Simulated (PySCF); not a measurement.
**Cf⁹¹⁺ (californium, charge +91) across methods**

[He] 2s2 2p3, high-spin 4S determinant. Computed with PySCF 2.14 in an even-tempered Gaussian basis (18 s from 86 bohr⁻², ratio 2.2; 13 p from 110 bohr⁻², ratio 2.2; 5 d from 410 bohr⁻², ratio 2.4; 5 f from 610 bohr⁻², ratio 2.4; 4 g from 910 bohr⁻², ratio 2.4), with the spin-free X2C one-electron Hamiltonian (Gaussian nucleus).

```tsv
method	E (hartree)	mean ε 2s α (eV)	mean ε 2s β (eV)	mean ε 2p α (eV)	Σ⟨r²⟩ (bohr²)	⟨S²⟩
PBE	-17603.15	-36437.6	-36299.1	-31877.0	0.01442	3.750
TPSSh	-17602.51	-36483.8	-36323.7	-31908.3	0.01442	3.750
UHF	-17599.01100	-36763.1	-36480.1	-32126.2	0.01441	3.750
r2SCAN	-17601.98	-36486.7	-36309.9	-31907.7	0.01441	3.750
PBE0	-17602.16	-36519.3	-36345.0	-31939.5	0.01442	3.750
BP86	-17604.90	-36440.3	-36304.5	-31879.9	0.01442	3.750
LDA	-17586.21	-36407.7	-36269.5	-31866.5	0.01443	3.750
```

Spin-orbit coupling, which splits the p, d and f shells strongly at this Z, is absent. Spin-orbit coupling is strong in this species (close to jj coupling), so the high-spin LS determinant is a model state, not a physical level.
